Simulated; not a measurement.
Values are calculated unless marked as measured or tabulated.
Task: Neutral radium, [Rn] 7s2. Level of theory: non-relativistic Kohn-Sham, PBE, spin-polarised, spherical densities, point nucleus (a radial shooting solver on a logarithmic mesh with Libxc functionals). Every spin shell is full or empty, so the densities are truly spherical. Functionals are evaluated on that one density, not self-consistently. Rank these orbital-free kinetic functionals by their error against the exact value of the orbitals, and give that value: Thomas-Fermi, TF + vW/9, TF + vW/5, revAPBEK, Perdew 92, PG1, DePristo-Kress, Ernzerhof.

Result: Exact: 23093.3 hartree. From best to worst, with 100 (|E| - |E exact|)/|E exact| (equal figures are ties): DePristo-Kress -0.19, revAPBEK +0.19, Ernzerhof -0.45, Perdew 92 -0.64, TF + vW/9 -0.65, TF + vW/5 +2.40, Thomas-Fermi -4.46, PG1 +11.96.

The calculation behind this needed 0.45 s of wall time on one thread (processor not recorded).
